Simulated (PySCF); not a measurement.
Calculated NMR parameters of C=N[Si@](N)(P)C1CCC1

```
Formula                               : C5H13N2PSi
SMILES                                : C=N[Si@](N)(P)C1CCC1
Point group of the computed structure : C1
Carbon signals                        : 5
Proton signals                        : 11
```

Bonds (- single, = double, # triple, : aromatic): C1=N2, N2-Si3, Si3-N4, Si3-P5, Si3-C6, C6-C7, C7-C8, C8-C9, C9-C6. C1 carries H10, H11; N4 carries H12, H13; P5 carries H14, H15; C6 carries H16; C7 carries H17, H18; C8 carries H19, H20; C9 carries H21, H22. Stereochemistry as in C=N[Si@](N)(P)C1CCC1. H11 is cis to Si3; H17, H20, H21 are cis to Si3 on the ring; H10 is trans to Si3; H18, H19, H22 are trans to Si3 on the ring.

PySCF 2.14 calculation with shielding tensors at PBE0/pcSseg-1 (GIAO) and GFN2-xTB geometry; no solvent model, non-relativistic Hamiltonian, fast rotation and ring inversion assumed for equivalent nuclei, a single conformation.

Referencing at the same level of theory: ¹H, ¹³C, ²⁹Si vs TMS; ³¹P vs H3PO4; ¹⁵N against NH3.

| carbon | δC, type | δH (multiplicity) | HMBC from (2–3 bonds) | span of the C tensor (ppm) |
| --- | --- | --- | --- | --- |
| C1 | 168.1, CH2 | H10 8.41 (m); H11 8.61 (m) | – | 202 |
| C6 | 24.8, CH | 1.46 (m) | H18, H22, H17, H19, H20, H21, H14/H15 | 10 |
| C7 | 23.4, CH2 | H17 2.18 (m); H18 2.48 (m) | H22, H19, H20, H21, H16 | 30 |
| C8 | 21.7, CH2 | H19 2.00 (m); H20 1.98 (m) | H18, H22, H17, H21, H16 | 29 |
| C9 | 24.7, CH2 | H21 1.79 (m); H22 2.33 (m) | H18, H17, H19, H20, H16 | 31 |

Other nuclei:
```json
{"atoms": "H12/H13", "nucleus": "¹H", "environment": "hydrogen on a nitrogen bonded to Si", "δ (ppm)": "0.83", "σ (ppm)": "30.89"}
{"atoms": "H14/H15", "nucleus": "¹H", "environment": "hydrogen on a phosphorus bonded to Si", "δ (ppm)": "0.77", "σ (ppm)": "30.95"}
{"atoms": "P5", "nucleus": "³¹P", "environment": "phosphorus bonded to Si, 2 H", "δ (ppm)": "-321.7", "σ (ppm)": "640.0"}
{"atoms": "Si3", "nucleus": "²⁹Si", "environment": "silicon bonded to C, 2 N, P", "δ (ppm)": "17.7", "σ (ppm)": "331.5"}
{"atoms": "N2", "nucleus": "¹⁵N", "environment": "imine nitrogen", "δ (ppm)": "432.0", "σ (ppm)": "-164.3"}
{"atoms": "N4", "nucleus": "¹⁵N", "environment": "nitrogen bonded to Si, 2 H", "δ (ppm)": "23.4", "σ (ppm)": "244.4"}
```

1. δC 168.1: C=N carbon.
2. δC 24.7, 23.4, 21.7: sp3 CH2 in a ring; aliphatic region, no heteroatom directly attached.
3. δH 8.61, 8.41: hydrogen on a C=N carbon.
4. δH 0.83: hydrogen on a nitrogen bonded to Si; labile proton, position sensitive to the medium.
5. δH 0.77: hydrogen on a phosphorus bonded to Si.

The OH or NH signal is concentration- and solvent-dependent in practice; the value given is the gas-phase one. Splittings by ³¹P in the carbon and heteronuclear signals aren't shown, as no couplings were computed. Shifts are as computed. Against solution values, carbons near 30 ppm lie about +3 ppm off and those near 130 ppm about +5 ppm. Of 1309 compounds with measured shifts, 239 miss one by over three times the rms of a fit or turn the order of signals round; such compounds aren't used in these exercises. Experimental scales use liquid or dissolved standards, which lie at an offset from isolated NH3 (liquid NH3: subtract about 20 ppm) and H3PO4. Unscaled 15N shifts of sp2 nitrogen come out 20 to 40 ppm too high even then. Multiplicities follow the n + 1 count of equivalent neighbours, as no J values were calculated; m marks all less simple cases, F and P coupling included.

Time and hardware: the PBE0/pcSseg-1 NMR shielding run behind this (22 atoms in its input) took 1.7 min of wall time on one thread of Arm Neoverse N1, with a peak memory of 1 GiB. The host was shared with other jobs, which can slow a run.
